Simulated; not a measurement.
Results at the PBE0-D4/def2-TZVP geometry: HOMO–LUMO gap (PBE0/def2-TZVPP) 7.39 eV; LUMO energy (PBE/def2-TZVPP) -1.37 eV; LUMO energy (PBE0/def2-TZVPP) -0.37 eV.

Each molecule was computed in one conformer, which needn't be the lowest.

Task: Which molecule gave them?
A. `C=C(C)[SiH2]F`
B. `C=C(F)C[SiH3]`
C. `C=C1C=C1S`
D. `[CH3][AlH][S][GeH3]`

Result: A. The others give `C=C1C=C1S`: 5.40, -1.42, -0.42; `C=C(F)C[SiH3]`: 7.44, -0.75, 0.22; `[CH3][AlH][S][GeH3]`: 6.46, -1.78, -1.03.

Wall-clock times of runs on species here: PBE0-D4/def2-TZVP vibrational analysis (2 runs), 1.8 to 2.9 min each. They ran on 2 to 4 threads of Arm Neoverse V1 (where recorded). Some shared hosts; development build.
